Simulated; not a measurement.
Reaction (ligand exchange at a B–F bond): `FB(F)F` + `CCO` → `CCOB(F)F` + H–F

Gas-phase electronic energies from the program, PBE0-D4/def2-TZVP geometries. CBS: MP2 limit from def2 TZ/QZ plus the TZ coupled-cluster correction, frozen cores. This one scheme is used for every species. Functionals use def2-TZVPP. Each species was taken in one conformer, which may not be the lowest.

```csv
level,ΔE (kcal/mol)
PBE0-D4,1.1
B2PLYP,1.9
CCSD/def2-SVP,2.4
SCS-MP2/def2-QZVPP,0.9
```

(1) What does CCSD(T)/CBS give? (An estimate is asked.)

Largest T1 diagnostic among the species: 0.012.

Answers

(1) The program gave: +0.3 kcal/mol. The listed levels differ from it by 0.8, 1.6, 2.1, 0.6 kcal/mol.

At CCSD(T), def2-SVP lies +2.0 kcal/mol from the extrapolated value and def2-TZVPP +0.8 kcal/mol. In def2-TZVPP, CCSD(T) changes the Hartree–Fock value by −2.4 kcal/mol (the triples alone add −0.3 kcal/mol) and MP2 changes it by −2.8 kcal/mol. Leaving LDA and LC-ωPBE aside and taking each functional with its dispersion term where it has one, the values, not all of them listed here, spread over 1.6 kcal/mol, from revPBE-D4 to B97M-V. LDA lies −1.9 kcal/mol from PBE without D4.

CCSD(T)/CBS has its own doubt, a few kJ/mol and more with outer-core shells, so smaller differences from it don't rank the levels.

Wall-clock times of runs on species here (2 to 11 atoms): revPBE-D4/def2-TZVPP single point (4 runs), 0.15 to 3.1 s each; PBE0-D4/def2-TZVP vibrational analysis (4 runs), 1.2 s to 4.2 min each. They ran on 2 to 4 threads of Arm Neoverse N1 or Intel Xeon 6975P-C (where recorded). Some hosts were shared with other jobs. The program was a development build.
